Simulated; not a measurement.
Reactions of `[SiH3][O][GeH2][SH]`.

Calculated with an electronic-structure code (gas phase, PBE0-D4/def2-TZVP geometries, no zero-point term in ΔE). CBS: MP2 limit from def2 TZ/QZ plus the TZ coupled-cluster correction, frozen cores. This one scheme is used for every species, atoms too. Functionals use def2-TZVPP. Open shells (•) are unrestricted, without spin–orbit coupling. Spin–orbit coupling would lower the free atoms: a little for O, S, Si; clearly for Ge. For Ge outer-core shells are correlated without core-valence functions, so the limit isn't a true one: a few kJ/mol of doubt a bond, and 10 to 20 or more in all where bonds break to atoms. Scalar relativity is left out up to krypton. One conformer a species, not always the lowest.

| reaction | PBE0-D4 (kJ/mol) | B2PLYP (kJ/mol) | ωB97M-V (kJ/mol) |
| --- | --- | --- | --- |
| `[SiH3][O][GeH2][SH]` + H₂S → `[SH][GeH2][SH]` + silanol | -6 | 2 | 2 |
| `[SiH3][O][GeH2][SH]` + `OCCO` → `OCCO[SiH3]` + `[OH][GeH2][SH]` | 12 | 10 | 12 |
| `[SiH3][O][GeH2][SH]` + H–F → `[F][GeH2][SH]` + silanol | -14 | -20 | -18 |
| `[SiH3][O][GeH2][SH]` → Ge• + 6 H• + O• + S• + Si• | 3027 | 3031 | 3079 |
| `[SiH3][O][GeH2][SH]` + PH₃ → `[PH2][GeH2][SH]` + silanol | 11 | 24 | 23 |
| `[SiH3][O][GeH2][SH]` + CH₃OH → `C[O][GeH2][SH]` + silanol | 12 | 11 | 12 |
| `[SiH3][O][GeH2][SH]` + `BF` → `F[BH][GeH2][SH]` + silanol | 54 | 67 | 64 |
| `[SiH3][O][GeH2][SH]` → `[OH][GeH2][SH]` + `[SiH2]` | 339 | 333 | 331 |
| `[SiH3][O][GeH2][SH]` + CH₄ → `[CH3][GeH2][SH]` + silanol | 59 | 66 | 64 |
| `[SiH3][O][GeH2][SH]` + H₂ → `[SiH3][O][GeH3]` + H₂S | 40 | 33 | 37 |

(1) Give the CCSD(T)/CBS values in the same order. (Best estimate.)

Largest T1 diagnostic: 0.014, for `[SiH2]`.

## Answers

(1) The calculation gave: 2, 12, -9, 3098, 21, 13, 64, 337, 62, 39 kJ/mol.

Wall times of runs on species here (2 to 13 atoms): PBE0-D4/def2-TZVPP single point (20 runs), 0.05 to 4.9 s each on 2 to 4 threads; CCSD(T)/def2-TZVPP single point (20 runs), 0.1 s to 4.6 min each on 2 to 4 threads, plus one NVIDIA H100 GPU for 3 of the runs; wB97M-V/def2-TZVPP single point (20 runs), 0.15 to 18 s each on 2 to 4 threads; PBE0-D4/def2-TZVP vibrational analysis (16 runs), 0.15 s to 2.4 min each on 2 to 4 threads. They ran on various AMD EPYC and Arm Neoverse processors (where recorded). Some hosts and some GPUs were shared, and the program was a development build.
